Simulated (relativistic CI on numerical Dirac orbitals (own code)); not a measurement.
## Electric-dipole transitions in Fl39+

Computed by Dirac-Coulomb-Breit CI, separate exchange-only KLI orbitals for each configuration, model QED (radiative potential, 1s self-energy scaled to tabulated hydrogen-like ionisation energies up to Z = 110 and extrapolated), unscaled Slater integrals (own radial code, finite nucleus).

CI space (outside the closed core [Kr] 4d10): 4f14 5s2 5p6 5d7, 4f14 5s2 5p6 5d6 5f, 4f14 5s2 5p5 5d8, 4f14 5s2 5p6 5d6 5g, 4f14 5s2 5p6 5d6 6s, 4f14 5s2 5p5 5d7 5f, 4f14 5s 5p6 5d8, 4f14 5s2 5p6 5d5 5f 6s, 4f14 5s2 5p6 5d6 6p, 4f14 5s2 5p5 5d7 5g, 4f14 5s 5p6 5d7 5f, 4f14 5s2 5p6 5d5 6s 6p, 4f14 5s2 5p6 5d6 6d, 4f14 5s2 5p5 5d7 6s, 4f14 5s2 5p6 5d6 7s, 4f13 5s2 5p6 5d8, 4f14 5s2 5p6 5d5 6s2, 4f14 5s2 5p6 5d4 5f 6s2, 4f14 5s2 5p6 5d4 5g 6s2, 4f14 5s2 5p5 5d5 5f 6s2, 4f14 5p6 5d9, 4f14 5p5 5d10, 4f14 5p5 5d9 5f, 4f14 5p6 5d8 6s, 4f14 5p5 5d9 6s, 4f14 5p5 5d8 5f 6s. Double excitations out of closed p, d and f shells are left out; levels of such configurations are missing from the list, as are those of other unlisted configurations, and high levels can miss mixing partners. These lack a partner that the ground configuration has and come out too high: 4f14 5s2 5p5 5d7 5g, 4f13 5s2 5p6 5d8.

```csv
λ vac (nm),Lower,Upper,A (s⁻¹),E lower (cm⁻¹),E upper (cm⁻¹)
4.1907,4f14 5s2 5p6 5d7 4F_7/2 [4],4f14 5s2 5p6 5d6 5f 4P°_5/2 [363],1.90e+12,335942,2722190
4.2058,4f14 5s2 5p6 5d7 4P_3/2 [6],4f14 5s2 5p6 5d6 5f 2F°_5/2 [371],2.69e+12,363899,2741575
4.2116,4f14 5s2 5p6 5d7 2F_7/2 [10],4f14 5s2 5p6 5d6 5f 2F°_7/2 [381],1.76e+12,398496,2772914
4.2201,4f14 5s2 5p6 5d7 4F_9/2 [5],4f14 5s2 5p6 5d6 5f 2H°_11/2 [365],4.78e+12,354778,2724409
4.2258,4f14 5s2 5p6 5d7 2F_5/2 [11],4f14 5s2 5p6 5d6 5f 2F°_7/2 [381],5.23e+12,406500,2772914
4.2298,4f14 5s2 5p6 5d7 4P_3/2 [6],4f14 5s2 5p6 5d6 5f 2D°_3/2 [367],4.47e+12,363899,2728060
4.2304,4f14 5s2 5p6 5d7 2D_5/2 [3],4f14 5s2 5p6 5d6 5f 2P°_3/2 [213],8.52e+12,61127,2424981
4.2310,4f14 5s2 5p6 5d7 4F_9/2 [1],4f14 5s2 5p6 5d6 5f 4F°_9/2 [194],9.50e+12,0,2363531
4.2310,4f14 5s2 5p6 5d7 4F_9/2 [1],4f14 5s2 5p6 5d6 5f 4D°_7/2 [193],9.07e+12,0,2363519
4.2311,4f14 5s2 5p6 5d7 4F_7/2 [4],4f14 5s2 5p6 5d6 5f 2G°_9/2 [355],2.27e+12,335942,2699419
4.2319,4f14 5s2 5p6 5d7 4F_7/2 [4],4f14 5s2 5p6 5d6 5f 2G°_7/2 [354],5.67e+12,335942,2698931
4.2325,4f14 5s2 5p6 5d7 4F_9/2 [1],4f14 5s2 5p6 5d6 5f 4G°_11/2 [192],9.65e+12,0,2362659
4.2328,4f14 5s2 5p6 5d7 2H_11/2 [9],4f14 5s2 5p6 5d6 5f 2I°_13/2 [369],1.05e+13,378600,2741097
4.2337,4f14 5s2 5p6 5d7 2P_3/2 [2],4f14 5s2 5p6 5d6 5f 2D°_5/2 [201],8.67e+12,35291,2397299
4.2347,4f14 5s2 5p6 5d7 2D_5/2 [3],4f14 5s2 5p6 5d6 5f 2D°_5/2 [212],9.12e+12,61127,2422542
4.2355,4f14 5s2 5p6 5d7 2P_1/2 [8],4f14 5s2 5p6 5d6 5f 2P°_1/2 [368],6.41e+12,373394,2734404
4.2366,4f14 5s2 5p6 5d7 2D_5/2 [3],4f14 5s2 5p6 5d6 5f 2F°_7/2 [210],9.55e+12,61127,2421488
4.2396,4f14 5s2 5p6 5d7 2D_3/2 [12],4f14 5s2 5p6 5d6 5f 2F°_5/2 [385],9.89e+12,464134,2822873
4.2404,4f14 5s2 5p6 5d7 2P_3/2 [2],4f14 5s2 5p6 5d6 5f 2P°_1/2 [199],4.59e+12,35291,2393581
4.2410,4f14 5s2 5p6 5d7 2F_7/2 [10],4f14 5s2 5p6 5d6 5f 2G°_9/2 [375],9.66e+12,398496,2756441
4.2418,4f14 5s2 5p6 5d7 2P_3/2 [2],4f14 5s2 5p6 5d6 5f 2P°_3/2 [198],6.56e+12,35291,2392758
4.2430,4f14 5s2 5p6 5d7 4P_5/2 [7],4f14 5s2 5p6 5d6 5f 4D°_3/2 [366],4.18e+12,368282,2725093
4.2446,4f14 5s2 5p6 5d7 4F_9/2 [5],4f14 5s2 5p6 5d6 5f 2H°_9/2 [358],4.59e+12,354778,2710730
4.2483,4f14 5s2 5p6 5d7 4P_5/2 [7],4f14 5s2 5p6 5d6 5f 4P°_5/2 [363],5.94e+12,368282,2722190
4.2629,4f14 5s2 5p6 5d7 2H_11/2 [9],4f14 5s2 5p6 5d6 5f 2H°_11/2 [365],4.92e+12,378600,2724409
4.2650,4f14 5s2 5p6 5d7 4F_9/2 [5],4f14 5s2 5p6 5d6 5f 2G°_9/2 [355],1.16e+12,354778,2699419
4.2659,4f14 5s2 5p6 5d7 4F_9/2 [5],4f14 5s2 5p6 5d6 5f 2G°_7/2 [354],1.50e+12,354778,2698931
4.2736,4f14 5s2 5p6 5d7 4F_7/2 [4],4f14 5s2 5p6 5d6 5f 4G°_9/2 [343],5.20e+12,335942,2675873
4.2761,4f14 5s2 5p6 5d7 2F_5/2 [11],4f14 5s2 5p6 5d6 5f 2F°_7/2 [372],1.80e+12,406500,2745088
4.2825,4f14 5s2 5p6 5d7 2F_5/2 [11],4f14 5s2 5p6 5d6 5f 2F°_5/2 [371],3.34e+12,406500,2741575
4.2856,4f14 5s2 5p6 5d7 4F_9/2 [5],4f14 5s2 5p6 5d6 5f 2H°_11/2 [350],4.91e+12,354778,2688169
4.2857,4f14 5s2 5p6 5d7 4F_9/2 [5],4f14 5s2 5p6 5d6 5f 2G°_7/2 [349],2.02e+12,354778,2688129
4.2879,4f14 5s2 5p6 5d7 2H_11/2 [9],4f14 5s2 5p6 5d6 5f 2H°_9/2 [358],1.89e+12,378600,2710730
4.2883,4f14 5s2 5p6 5d7 2P_1/2 [8],4f14 5s2 5p6 5d6 5f 2D°_3/2 [357],4.57e+12,373394,2705341
4.2907,4f14 5s2 5p6 5d7 4P_3/2 [6],4f14 5s2 5p6 5d6 5f 2F°_5/2 [351],3.59e+12,363899,2694504
4.2920,4f14 5s2 5p6 5d7 4F_7/2 [4],4f14 5s2 5p6 5d6 5f 4D°_5/2 [337],2.02e+12,335942,2665844
4.2994,4f14 5s2 5p6 5d7 2F_7/2 [10],4f14 5s2 5p6 5d6 5f 2F°_7/2 [364],5.18e+12,398496,2724388
4.3063,4f14 5s2 5p6 5d7 4F_9/2 [5],4f14 5s2 5p6 5d6 5f 4D°_7/2 [344],2.03e+12,354778,2676976
4.3063,4f14 5s2 5p6 5d7 2D_3/2 [12],4f14 5s2 5p6 5d6 5f 2D°_3/2 [382],5.20e+12,464134,2786330
4.3298,4f14 5s2 5p6 5d7 2H_11/2 [9],4f14 5s2 5p6 5d6 5f 2H°_11/2 [350],3.45e+12,378600,2688169
4.3315,4f14 5s2 5p6 5d7 4P_5/2 [7],4f14 5s2 5p6 5d6 5f 4D°_7/2 [344],2.14e+12,368282,2676976
4.3530,4f14 5s2 5p6 5d7 2H_11/2 [9],4f14 5s2 5p6 5d6 5f 4G°_9/2 [343],1.84e+12,378600,2675873
5.2030,4f14 5s2 5p6 5d7 2H_11/2 [9],4f14 5s2 5p6 5d6 5f 2K°_13/2 [173],6.18e+11,378600,2300557
5.2137,4f14 5s2 5p6 5d7 4F_9/2 [1],4f14 5s2 5p6 5d6 5f 4G°_11/2 [47],5.91e+11,0,1918020
5.2603,4f14 5s2 5p6 5d7 4F_9/2 [1],4f14 5s2 5p6 5d6 5f 2G°_9/2 [46],5.10e+11,0,1901038
```

Terms are leading LS components. Brackets give the number of a level in order of energy, since labels repeat. The list gives strong lines, with weight on those to low levels, without lines whose two gauges differ by over a factor of 2.5, among the lowest 400 of 10067 levels, so that lines to higher ones, which can be the strongest, are missing. Levels whose partners in the same complex of configurations lie outside the list can be far off, and so can their lines. Rates are taken at the computed energies, electric ones in the length gauge.

At this charge energies of transitions that change n are usually good to better than 1 %, and those within a shell (Δn = 0) to a few per cent. Terms inside the open d or f shell come out 10 to 20 % too wide with unscaled integrals.

LS names give the leading component of a level, which can be under half, so a name can repeat, a term be missing and a line seem to break the LS rules.

The run behind this needed 15 s of wall time on one thread of Arm Neoverse V1. The host was shared, so the time is rough.
